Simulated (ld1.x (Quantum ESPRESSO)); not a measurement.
# Ir (Z = 77): RRKJ pseudisation with Wu–Cohen, scalar-relativistic reference atom.

| Property | Result |
| --- | --- |
| Element | Ir |
| Generator | ld1.x (Quantum ESPRESSO) 7.5 |
| Type | norm-conserving RRKJ (Kleinman–Bylander form) |
| Functional | Wu–Cohen |
| Relativity | scalar-relativistic |
| Frozen core | [Xe] 4f14 |
| Valence charge | 9 |
| Reference configuration | 5d7 6s2 6p0 |
| Partial waves | 6s (bound): rc 1.90 bohr; 6p (bound, empty): rc 2.40 bohr; 5d (bound): rc 1.50 bohr |
| Local potential | the d channel |
| Core correction | Bessel-smoothed model core inside 1.00 bohr |

All-electron outer shells of the reference configuration (Wu–Cohen, scalar-relativistic, ld1.x):

```json
{"shell": "4f", "level (eV)": "-62.24", "outermost node (bohr)": "–", "outermost maximum (bohr)": "0.39"}
{"shell": "5p", "level (eV)": "-54.72", "outermost node (bohr)": "0.54", "outermost maximum (bohr)": "1.01"}
{"shell": "5d", "level (eV)": "-7.17", "outermost node (bohr)": "0.59", "outermost maximum (bohr)": "1.31"}
{"shell": "6s", "level (eV)": "-6.39", "outermost node (bohr)": "1.17", "outermost maximum (bohr)": "2.38"}
{"shell": "6p", "level (eV)": "-1.16", "outermost node (bohr)": "1.39", "outermost maximum (bohr)": "3.43"}
```

(1) Does this generation succeed?

Results:

(1) No. ld1.x (Quantum ESPRESSO) 7.5 stopped with "compute_chi: n is too large": the Bessel-function wave could not be built (negative determinant in compute_phi), and the routine for χ then failed on it.

Cost: the calculation behind this lasted 0.66 s of wall time on one thread (processor not recorded).
